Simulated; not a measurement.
The numbers below are computed, except where a source is named.
Bk+, configuration [Rn] 5f9 7s1. Level of theory: scalar-relativistic Kohn-Sham, PBE, spin-polarised, spherical densities, finite nucleus; open shells are filled with parallel spins first (spin-orbit coupling, left out, can overturn this in heavy ions); Fermi nuclear charge, rms radius 5.82 fm (estimated from 0.836 A^(1/3) + 0.57 fm) (a radial shooting solver on a logarithmic mesh with Libxc functionals).

Radial electron density D(r) = 4 pi r^2 rho(r):

r (bohr),D(r) (e/bohr),spin D(r)
0.001141,34.33,0.000753
0.001338,41.43,0.000898
0.001571,49.65,0.00106
0.001843,59.01,0.00124
0.002163,69.45,0.00142
0.002538,80.84,0.00161
0.002979,92.88,0.00178
0.003468,104.5,0.00191
0.004069,116.3,0.00199
0.004775,126.9,0.00198
0.005604,135.4,0.00186
0.006576,140.9,0.00160
0.007717,142.7,0.00119
0.009056,140.8,0.000671
0.01063,135.8,0.0000983
0.01237,130.0,-0.000385
0.01452,125.2,-0.000678
0.01704,125.0,-0.000600
0.01999,132.0,-0.0000766
0.02346,146.6,0.000776
0.02754,166.1,0.00158
0.03231,184.2,0.00178
0.03792,193.5,0.00101
0.04415,189.9,-0.0000985
0.0518,175.0,0.000903
0.06079,158.8,0.00992
0.07134,153.8,0.0369
0.08372,165.0,0.0962
0.09825,182.7,0.206
0.1153,187.5,0.383
0.1353,168.6,0.635
0.1575,138.9,0.917
0.1848,119.6,1.18
0.2169,124.5,1.26
0.2545,137.8,1.06
0.2987,132.9,0.596
0.3505,104.0,0.122
0.4114,70.42,0.0246
0.4827,51.49,0.598
0.562,47.23,1.76
0.6595,45.27,3.26
0.7739,38.54,4.47
0.9082,29.19,4.94
1.066,21.48,4.57
1.251,16.26,3.60
1.468,12.15,2.45
1.722,8.345,1.49
2.005,5.215,0.923
2.353,2.852,0.640
2.761,1.480,0.528
3.24,0.7913,0.449
3.803,0.4437,0.340
4.463,0.2392,0.212
5.237,0.1120,0.106
6.146,0.04223,0.0409
7.154,0.01281,0.0125
8.396,0.002585,0.00254
9.853,0.0003472,0.000342

D(r) has 4 maxima, at r = 0.00766, 0.0392, 0.111, 0.269 bohr, and minima at 0.0159, 0.0691, 0.192 bohr, inside which lie 1.82, 10.76, 30.16 electrons.

Run time: the calculation behind this needed 0.31 s of wall time on one thread (processor not recorded).
